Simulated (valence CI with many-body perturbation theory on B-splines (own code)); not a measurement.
Results of a calculation; reference values are marked as such.
## Level structure of Hs⁵⁸⁺

Level of theory: configuration interaction combined with many-body perturbation theory (CI+MBPT): four valence electrons over a frozen Dirac-Fock core [Kr] 4d10, radial functions for each j: 8 s, 8 p, 9 d, 9 f, 6 g, 3 h, 2 i, with the one-electron correlation potential Σ1, the two-electron term Σ2, the three-electron term Σ3, Breit, model QED; selected CI, second order for the rest (own B-spline code, finite nucleus).

The last digits are not significant, and no measured levels were compared; by estimate large intervals hold to a few tenths of a per cent, small ones and those within an open d or f shell to about a per cent. Core correlation moves these levels by up to 15000 cm⁻¹, and in measured spectra 5 to 20 % of such shifts remained as error; rates that hang on mixing are uncertain with them. Only levels of the ground parity were solved; by the run's estimate the other parity begins above the list, which can be wrong where configurations are misplaced. The start configuration was taken from a lighter ion of the sequence.

Levels 1 to 45 of 64, with energies above the lowest level, (4f5/2^4) J=4. "Leading %" is the weight of the configuration and term that name the level; weights of strongly mixed levels are sums over their largest components and can fall short. In the jj column 3d3/2^4 stands for four electrons in 3d with j = 3/2.

```tsv
No.	Configuration	Term	J	E (cm⁻¹)	Leading %	g	Second component	Leading jj
1	4f4	3H	4	0	40	0.791	34 % 4f4 5I	4f5/2^4 (97 %)
2	4f4	3F	2	55948	39	0.849	17 % 4f4 3D	4f5/2^4 (99 %)
3	4f4	3P	0	180860	60		26 % 4f4 5D	4f5/2^4 (98 %)
4	4f4	5I	5	252670	65	0.946	28 % 4f4 3H	4f5/2^3 4f7/2 (98 %)
5	4f4	5I	4	284070	37	0.941	19 % 4f4 3F	4f5/2^3 4f7/2 (96 %)
6	4f4	5F	1	298830	57	0.277	36 % 4f4 3D	4f5/2^3 4f7/2 (99 %)
7	4f4	3K	6	304480	44	0.959	24 % 4f4 5I	4f5/2^3 4f7/2 (96 %)
8	4f4	3L	7	311350	38	0.974	33 % 4f4 3K	4f5/2^3 4f7/2 (98 %)
9	4f4	3G	3	314090	47	0.937	20 % 4f4 5F	4f5/2^3 4f7/2 (99 %)
10	4f4	3M	8	315960	35	0.986	27 % 4f4 1L	4f5/2^3 4f7/2 (99 %)
11	4f4	5G	2	318190	38	0.784	17 % 4f4 3D	4f5/2^3 4f7/2 (99 %)
12	4f4	5G	3	326020	36	1.070	34 % 4f4 3F	4f5/2^3 4f7/2 (99 %)
13	4f4	3P	2	340540	30	1.271	21 % 4f4 1D	4f5/2^3 4f7/2 (97 %)
14	4f4	3I	5	361790	24	1.037	23 % 4f4 1H	4f5/2^3 4f7/2 (97 %)
15	4f4	3F	4	395840	29	1.097	26 % 4f4 1G	4f5/2^3 4f7/2 (97 %)
16	4f4	5D	1	422880	57	1.491	43 % 4f4 3P	4f5/2^3 4f7/2 (99 %)
17	4f4	3G	4	450890	23	1.062	20 % 4f4 3H	4f5/2^3 4f7/2 (91 %)
18	4f4	3H	6	451720	29	1.034	24 % 4f4 1I	4f5/2^3 4f7/2 (96 %)
19	4f4	3H	5	483420	26	1.079	25 % 4f4 3G	4f5/2^3 4f7/2 (89 %)
20	4f4	3F	3	484140	28	1.119	19 % 4f4 5D	4f5/2^3 4f7/2 (92 %)
21	4f4	5D	2	485490	30	1.222	18 % 4f4 3P	4f5/2^3 4f7/2 (90 %)
22	4f4	5I	6	535390	63	1.019	23 % 4f4 3K	4f5/2^2 4f7/2^2 (97 %)
23	4f4	5I	7	565040	46	1.042	32 % 4f4 3L	4f5/2^2 4f7/2^2 (96 %)
24	4f4	3M	8	577000	39	1.052	33 % 4f4 3K	4f5/2^2 4f7/2^2 (97 %)
25	4f4	3H	4	584400	25	0.993	22 % 4f4 5F	4f5/2^2 4f7/2^2 (98 %)
26	4f4	5I	5	586190	21	1.076	20 % 4f4 3G	4f5/2^2 4f7/2^2 (96 %)
27	4f4	5F	2	593730	60	0.978	32 % 4f4 1D	4f5/2^2 4f7/2^2 (99 %)
28	4f4	3G	3	597830	43	0.960	27 % 4f4 5F	4f5/2^2 4f7/2^2 (99 %)
29	4f4	3P	1	609000	62	1.002	26 % 4f4 5F	4f5/2^2 4f7/2^2 (99 %)
30	4f4	5S	2	611700	43	1.321	21 % 4f4 1D	4f5/2^2 4f7/2^2 (96 %)
31	4f4	3M	9	612670	74	1.028	26 % 4f4 3L	4f5/2^2 4f7/2^2 (100 %)
32	4f4	3L	8	618630	58	1.007	35 % 4f4 1L	4f5/2^2 4f7/2^2 (99 %)
33	4f4	3F	4	622910	42	1.200	20 % 4f4 5F	4f5/2^2 4f7/2^2 (98 %)
34	4f4	3P	0	631470	89		10 % 4f4 5D	4f5/2^2 4f7/2^2 (99 %)
35	4f4	3I	6	633390	44	1.024	32 % 4f4 3H	4f5/2^2 4f7/2^2 (98 %)
36	4f4	3H	5	633660	36	1.028	28 % 4f4 3I	4f5/2^2 4f7/2^2 (96 %)
37	4f4	3F	2	635230	38	0.721	29 % 4f4 5G	4f5/2^2 4f7/2^2 (99 %)
38	4f4	5G	4	638720	37	1.083	16 % 4f4 1G	4f5/2^2 4f7/2^2 (92 %)
39	4f4	3D	3	644600	36	1.150	36 % 4f4 3F	4f5/2^2 4f7/2^2 (96 %)
40	4f4	3I	7	645200	35	1.030	31 % 4f4 1K	4f5/2^2 4f7/2^2 (98 %)
41	4f4	1I	6	653330	33	1.057	28 % 4f4 3H	4f5/2^2 4f7/2^2 (95 %)
42	4f4	1N	10	665450	59	1.032	41 % 4f4 3M	4f5/2^2 4f7/2^2 (98 %)
43	4f4	3H	4	678160	40	1.090	29 % 4f4 3F	4f5/2^2 4f7/2^2 (99 %)
44	4f4	3H	5	683580	28	1.052	23 % 4f4 3I	4f5/2^2 4f7/2^2 (92 %)
45	4f4	3K	6	687510	41	1.063	28 % 4f4 5G	4f5/2^2 4f7/2^2 (97 %)
```

Where two levels of one J and parity lie close, their mixing, g and order are uncertain.

The ionisation energy to 4f3 4I°_9/2 of the next ion comes out as 3580.2 eV. All 64 levels together are meant to be complete up to 869720 cm⁻¹.

The run behind this took 4.2 min of wall time on one thread of Arm Neoverse V1. The host was shared, so the time is rough.
